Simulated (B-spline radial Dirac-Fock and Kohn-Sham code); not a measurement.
# Cross section and asymmetry of the 6p3/2 subshell of Ac⁺

System: actinium as Ac⁺, configuration [Rn] 7s2. The computed 6p3/2 threshold is 29.48 eV; without correlation, outer thresholds are uncertain by 1 to 2 eV.

Level of theory: independent-particle photoionisation in a Dirac-Hartree-Slater potential with a Latter tail, all multipoles, thresholds from Dirac-Fock ΔSCF; a B-spline atomic structure program. Interchannel coupling and autoionising resonances are not included, so magnitudes near threshold are approximate.

```tsv
kinetic energy (eV)	σ (Mb)	β
1.5	6.05	1.85
1.9	5.81	1.88
2.3	5.54	1.90
2.9	5.22	1.93
3.7	4.86	1.95
4.6	4.45	1.97
5.7	4.00	1.98
7.2	3.52	1.97
9.0	3.02	1.96
11.2	2.52	1.92
14.0	2.04	1.85
17.5	1.60	1.74
21.9	1.21	1.58
27.4	0.900	1.37
34.2	0.653	1.12
42.8	0.464	0.83
53.5	0.327	0.50
66.9	0.233	0.18
83.7	0.170	-0.09
104.7	0.127	-0.25
130.9	0.0961	-0.28
163.6	0.0740	-0.20
204.6	0.0578	-0.05
255.8	0.0455	0.15
319.9	0.0354	0.36
400.0	0.0270	0.57
```

The cross section shows no minimum in this range. It is largest at the lowest energy, 6.05 Mb. β ranges from -0.28 (at 130.9 eV) to 1.98.
